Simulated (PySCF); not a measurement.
C3H5FO2, SMILES C[C@H](F)C(=O)O. Atoms are numbered in the order given.

```xyz
11

C     -1.3927    -0.5534     1.0844
C     -0.6195     0.4242     0.2293
F     -1.2553     0.6235    -0.9655
C      0.8100    -0.0443     0.0169
O      1.5241    -0.3755     0.9262
O      1.1875    -0.0306    -1.2577
H     -1.5001    -1.5135     0.5586
H     -0.8575    -0.7246     2.0276
H     -2.3936    -0.1556     1.2997
H     -0.5422     1.4006     0.7434
H      2.1108    -0.3289    -1.2706
```
Charge 0, spin multiplicity 1.

Geometry: PBE0-D3(BJ)/def2-SVP. Other conformers were not sampled.

All values below come from PBE0/pcSseg-1 in PySCF.

GIAO shieldings, no solvent; atoms alike by connectivity are averaged. δ = σ(ref) − σ: ¹³C against TMS (σ = 186.3 ppm); ¹⁹F against CFCl3 (σ = 167.2 ppm); ¹⁷O against H2O (σ = 334.2 ppm); ¹H against TMS (σ = 31.56 ppm), references at their B3LYP-D3(BJ)/def2-TZVP geometries, non-relativistic.

Computed chemical shifts:
```csv
nucleus,atoms,count,δ (ppm)
¹³C,C4,1,178.8
¹³C,C2,1,88.9
¹³C,C1,1,22.1
¹⁹F,F3,1,-224.7
¹⁷O,O5,1,416.0
¹⁷O,O6,1,214.4
¹H,H11,1,6.29
¹H,H10,1,5.14
¹H,"H7, H8, H9",3,1.87
```
